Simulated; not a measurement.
Dispersion coefficients C6 (hartree bohr^6) between ground-configuration atoms and ions, from the Casimir-Polder integral (3/pi) of alpha_A(iw) alpha_B(iw). Method: non-relativistic Kohn-Sham, exchange-only LDA, spin-polarised, spherical densities, point nucleus; open shells are filled with parallel spins first (spin-orbit coupling, left out, can overturn this in heavy ions); computed with a radial shooting solver on a logarithmic mesh with Libxc functionals. Response by self-consistent Sternheimer equations with the Hartree and adiabatic exchange-only LDA kernel. For heavy and open-shell atoms this level of theory can miss by tens of per cent.

\begin{tabular}{lrrrrr}
C6 & Ar & Cd & Cr+ & In & Br+ \\ \hline
Ar & 76.04 &  &  &  &  \\
Cd & 185.0 & 537.5 &  &  &  \\
Cr+ & 67.03 & 178.0 & 61.91 &  &  \\
In & 236.4 & 721.3 & 233.4 & 983.3 &  \\
Br+ & 79.61 & 193.3 & 70.15 & 246.8 & 83.39 \\
\end{tabular}

Static polarisabilities (bohr^3): Ar ([Ar]) 12.76, Cd ([Kr] 4d10 5s2) 57.58, Cr+ ([Ar] 3d5) 16.16, In ([Kr] 4d10 5s2 5p1) 92.55, Br+ ([Ar] 3d10 4s2 4p4) 13.21. The combination rule 2 Ca Cb / ((alpha_b/alpha_a) Ca + (alpha_a/alpha_b) Cb) gives 184.1 for Br+-Cd, against 193.3 from the integral.

Timing: 5 timed runs behind this took 1.3 to 3.9 s of wall time each (median 2.6 s), on one thread (processor not recorded).
